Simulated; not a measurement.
## Two structures, one formula

The two ends of one reaction step of CH6F2Si, singlet (PBE0-D4/def2-TZVP).

A:

Si1  (-0.960, -0.704, -1.391)
C2  (0.966, 0.757, 1.405)
F3  (-1.814, -1.261, -2.606)
F4  (-0.298, -1.945, -0.658)
H5  (-1.875, -0.034, -0.449)
H6  (1.352, 1.238, 0.506)
H7  (0.112, 0.152, -1.930)
H8  (-0.064, 1.071, 1.576)
H9  (1.006, -0.326, 1.289)
H10  (1.576, 1.051, 2.258)
(Å)

B:

```
atom    x (Å)    y (Å)    z (Å)
 Si1  -0.7208  -0.7542  -0.0672
  C2   0.5060  -0.1304   1.1532
  F3   0.0016  -1.0539  -1.4537
  F4  -1.3294  -2.1348   0.4373
  H5  -1.8496   0.1584  -0.3390
  H6   0.5096   2.2989  -1.8360
  H7   0.5979   1.6134  -2.1189
  H8   0.0280   0.0513   2.1188
  H9   1.3097  -0.8560   1.2988
 H10   0.9472   0.8073   0.8070
```

Program: an electronic-structure code. Basis: def2-TZVPP. Cores are frozen in the correlated methods. B3LYP uses VWN-RPA correlation.

Question: Which structure is lower at CCSD(T), and by how much? (Judge from chemistry; the value comes from the calculation.)

Answer: The calculation gives: A, by 15.1 kJ/mol (electronic energy, against the other). By their contacts, A is a complex of SiH₂F₂ ([F][SiH2][F]) + CH₄ and B is a complex of CH₄F₂Si ([CH3][SiH]([F])[F]) + H₂.

All methods give the same order:

```json
{"method": "SPW92", "E(B) − E(A) (kJ/mol)": "5.9"}
{"method": "PBE-D4", "E(B) − E(A) (kJ/mol)": "9.0"}
{"method": "BLYP-D4", "E(B) − E(A) (kJ/mol)": "12.8"}
{"method": "r2SCAN-D4", "E(B) − E(A) (kJ/mol)": "8.8"}
{"method": "B97M-V", "E(B) − E(A) (kJ/mol)": "13.1"}
{"method": "PBE0-D4", "E(B) − E(A) (kJ/mol)": "11.2"}
{"method": "B3LYP-D4", "E(B) − E(A) (kJ/mol)": "15.0"}
{"method": "r2SCAN0-D4", "E(B) − E(A) (kJ/mol)": "10.8"}
{"method": "BHLYP-D4", "E(B) − E(A) (kJ/mol)": "18.6"}
{"method": "CAM-B3LYP-D4", "E(B) − E(A) (kJ/mol)": "16.2"}
{"method": "wB97X-V", "E(B) − E(A) (kJ/mol)": "13.3"}
{"method": "wB97M-V", "E(B) − E(A) (kJ/mol)": "10.7"}
{"method": "B2PLYP", "E(B) − E(A) (kJ/mol)": "16.8"}
{"method": "PBE-QIDH", "E(B) − E(A) (kJ/mol)": "12.7"}
{"method": "RPA on PBE", "E(B) − E(A) (kJ/mol)": "18.0"}
{"method": "HF", "E(B) − E(A) (kJ/mol)": "30.8"}
{"method": "MP2", "E(B) − E(A) (kJ/mol)": "11.9"}
{"method": "CCSD", "E(B) − E(A) (kJ/mol)": "18.1"}
{"method": "CCSD(T)", "E(B) − E(A) (kJ/mol)": "15.1"}
```

T1 diagnostic: at most 0.011.

Labels in which every atom is bracketed show which atoms are joined, not bond orders.

For scale, one of the runs: CCSD(T)/def2-TZVPP, 219 basis functions, launched by `dft run in.yaml --threads 4 --pin off --events-out ev --progress --plain --max-ram 9574MiB`. The run took 82 s on 4 CPU threads of an Arm Neoverse V1 (shared host), with 3.4 GiB of host memory at its peak.
